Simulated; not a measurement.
`C[SiH2]BBr` + `CBNC` → `CNBBr` + `CB[SiH2]C`  (redistribution)

Isolated molecules relaxed with PBE0-D4/def2-TZVP; ΔE leaves out vibrations. CCSD(T)/CBS is the MP2 limit (def2-TZVPP, def2-QZVPP) plus CCSD(T) − MP2 in def2-TZVPP, frozen cores. DFT in def2-TZVPP. For Br outer-core shells are correlated without core-valence functions, which leaves a few kJ/mol of doubt a bond. Scalar relativity is left out up to krypton. Each species was taken in one conformer, which may not be the lowest.

```json
{"level": "r2SCAN-D4", "ΔE (kJ/mol)": "6.5"}
{"level": "B2PLYP", "ΔE (kJ/mol)": "7.5"}
{"level": "HF/def2-TZVPP", "ΔE (kJ/mol)": "2.4"}
{"level": "MP2/def2-TZVPP", "ΔE (kJ/mol)": "8.0"}
{"level": "SCS-MP2/def2-TZVPP", "ΔE (kJ/mol)": "7.4"}
{"level": "HF/def2-QZVPP", "ΔE (kJ/mol)": "2.4"}
{"level": "MP2/def2-QZVPP", "ΔE (kJ/mol)": "8.1"}
{"level": "SCS-MP2/def2-QZVPP", "ΔE (kJ/mol)": "7.4"}
```

Question: What does CCSD(T)/CBS give? (An estimate is asked.)

Answer: The calculation gave: +9.4 kJ/mol. The listed levels differ from it by -2.9, -1.9, -7.0, -1.4, -2.0, -7.0, -1.3, -2.0 kJ/mol.

Largest T1 diagnostic among the species: 0.011.

In def2-TZVPP, CCSD(T) changes the Hartree–Fock value by +6.8 kJ/mol (the triples alone add +1.4 kJ/mol) and MP2 changes it by +5.6 kJ/mol.

CCSD(T)/CBS has its own doubt, a few kJ/mol and more with outer-core shells, so smaller differences from it don't rank the levels.

Wall-clock times of runs on species here (9 to 13 atoms): PBE0-D4/def2-TZVPP single point (4 runs), 2 to 3.4 s each; MP2/def2-QZVPP single point (4 runs), 16 to 31 s each; PBE0-D4/def2-TZVP relaxation (4 runs), 21 to 27 s each; PBE0-D4/def2-TZVP vibrational analysis (2 runs), 95 s to 3.1 min each. They ran on 2 to 4 threads of Arm Neoverse V2 or Intel Xeon at 2.6 GHz (where recorded). Some hosts were shared with other jobs. The program was a development build.
